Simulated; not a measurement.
Reactions of C$_{2}$H$_{7}$FSi (`C[SiH2]CF`).

Gas-phase electronic energies from the program, PBE0-D4/def2-TZVP geometries. CCSD(T)/CBS adds triple-zeta CCSD(T) − MP2 to the extrapolated MP2 energy (def2 sets, frozen cores). This one scheme is used for every species. Functionals use def2-TZVPP. def2 core potentials past Kr. For I, Sb, Sn outer-core shells are correlated without core-valence functions, which leaves a few kJ/mol of doubt a bond. Each species was taken in one conformer, which may not be the lowest.

```
                                                                 reaction  HF/CBS(def2) (kcal/mol)  PBE-D4 (kcal/mol)  CCSD(T)/CBS(def2) (kcal/mol)
                   `C[SiH2]CF` + `[SH][SbH2]` → `C[SiH2][S][SbH2]` + `CF`                    -19.8              -19.8                         -21.2
                              `C[SiH2]CF` + `CNC` → `C[SiH2]N(C)C` + `CF`                    -16.1              -13.9                         -16.2
                      `C[SiH2]CF` + `CC(=N)CI` → `FC[SiH2]CI` + `CC(C)=N`                     -0.1                0.9                           0.3
`C[SiH2]CF` + `O[SiH2]O[Si](O)(O)O` → `C[SiH](O)CF` + `O[SiH2]O[SiH](O)O`                      6.5                5.6                           5.6
              `C[SiH2]CF` + `[OH][SnH2][F]` → `FC[SiH2][SnH2][F]` + CH₃OH                     25.0               21.6                          25.7
              `C[SiH2]CF` + `BN[SiH](C)C` → `BN([SiH2]C)[SiH](C)C` + `CF`                    -15.9              -13.8                         -16.8
                            `C[SiH2]CF` + `N=CO` → `O/C=N/CF` + `C[SiH3]`                      1.0                2.5                           3.4
                  `C[SiH2]CF` + `B[SiH](B)F` → `C[SiH](F)CF` + `B[SiH2]B`                     -3.8               -4.3                          -4.7
```

Largest T1 diagnostic: 0.015, for `B[SiH2]B`.

Wall times of runs on species here (5 to 21 atoms): PBE-D4/def2-TZVPP single point (23 runs), 0.7 to 16 s each on 2 to 4 threads, plus one NVIDIA H100 GPU for 4 of the runs; PBE0-D4/def2-TZVP vibrational analysis (16 runs), 7.5 s to 7 min each on 2 to 4 threads, plus one NVIDIA H100 GPU for one of the runs. They ran on various AMD EPYC, Arm Neoverse and Intel Xeon processors (where recorded). Some hosts and some GPUs were shared, and the program was a development build.
